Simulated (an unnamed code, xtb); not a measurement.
One start, two levels: [hexafluorodisilane]+ (intended: bonds 6 F–Si, 1 Si–Si), flat 2D drawing taken as the geometry.

```xyz
8

F     -1.5489    -0.3281     1.0059
Si     0.0443    -0.6172     0.5665
F      1.6375    -0.9062     0.1270
F      0.1328    -1.8516     1.6995
Si    -0.0443     0.6172    -0.5665
F      1.5489     0.3281    -1.0059
F     -1.6375     0.9062    -0.1270
F     -0.1328     1.8516    -1.6995
```
Charge +1, spin multiplicity 2.

With GFN2-xTB in xtb the first stationary point (very flat minimum (lowest mode 13 cm⁻¹; its symmetry is not resolved)) lies 586.2 kcal/mol below the start; the intended bonds are there; point group D3d.

**Question.** What does PBE0/def2-TZVP, unrestricted as run in the unnamed code give from the same start?

**Answer.** A different structure: the first stationary point (no bound minimum reached, the pieces drift apart) lies 367.0 kcal/mol below the start; it ends as separated F3Si + F3Si (closest contact F3···F6 27.3 Å, total charge +1); point group Cs.
Bonds (Å): F1–Si2 1.549, Si2–F3 1.549, Si2–F4 1.549, Si5–F6 1.549, Si5–F7 1.549, Si5–F8 1.549; angles (°): F1–Si2–F3 114.9, F1–Si2–F4 114.9, F3–Si2–F4 114.9, F6–Si5–F7 114.9, F6–Si5–F8 114.9, F7–Si5–F8 114.9; closest contact between the pieces: F3···F6 27.34. The run left the plane of its flat start without a push: numerical noise or an electronic solution of lower symmetry broke it.
GFN2-xTB: This xTB method has no spin polarisation; the multiplicity only sets the occupations.
PBE0: Another start of this set ends 24.2 kcal/mol lower at this level (a bound D3d minimum whose long Si···Si bond, 2.74 Å, lies beyond the distance criterion below).
PBE0: <S²> = 0.75.
PBE0: The two pieces have the same bonds and angles, so each holds about half of the charge and spin. This is the functional's delocalisation (self-interaction) error: the real separated pieces are a planar SiF3+ cation and a pyramidal SiF3 radical. The geometry above is that of neither, and the energy of the separated pair is too low.
PBE0: Distances between the pieces and their soft modes are only loosely converged. Bonds are judged by distance (1.2 times the sum of covalent radii, 1.32 for bridging hydrogen, 1.5 where pieces are held stiffly; atoms across a flat four-ring of two O, N, S or halogen bridges, and doubly bridged s-block atoms, are not joined).
